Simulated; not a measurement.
Problem. Predict a relaxed structure of Co2(CO)8 bridged (Co₂C₈O₈), charge 0, singlet, at r2SCAN-D4/def2-SVP.

Solution. 
```csv
atom,x (Å),y (Å),z (Å)
C1,-0.540,-1.838,-1.633
C2,-1.896,-1.756,0.880
C3,-2.195,0.155,-1.222
C4,-0.865,0.809,0.880
C5,1.711,1.038,1.857
C6,0.680,2.383,-0.443
C7,2.335,0.390,-0.854
C8,0.774,-1.164,0.473
Co9,-0.967,-0.749,-0.265
Co10,0.968,0.750,0.259
O11,-0.295,-2.553,-2.494
O12,-2.532,-2.425,1.559
O13,-3.000,0.706,-1.822
O14,-1.555,1.462,1.559
O15,2.235,1.268,2.850
O16,0.521,3.435,-0.867
O17,3.228,0.177,-1.541
O18,1.394,-2.088,0.826
```
Point group C2v (tolerance 0.1 Å). This is one stationary point.

The restricted singlet is unstable towards broken spin symmetry in Hartree–Fock (as tested in another run); at r2SCAN-D4/def2-SVP this wasn't settled.

Time and hardware: the r2SCAN-D4/def2-SVP relaxation behind this (18 atoms in its input) took 12 s of wall time on one NVIDIA H100 GPU, with 2 threads of AMD EPYC 7R13. The host and GPU were shared, and the program was a development build.
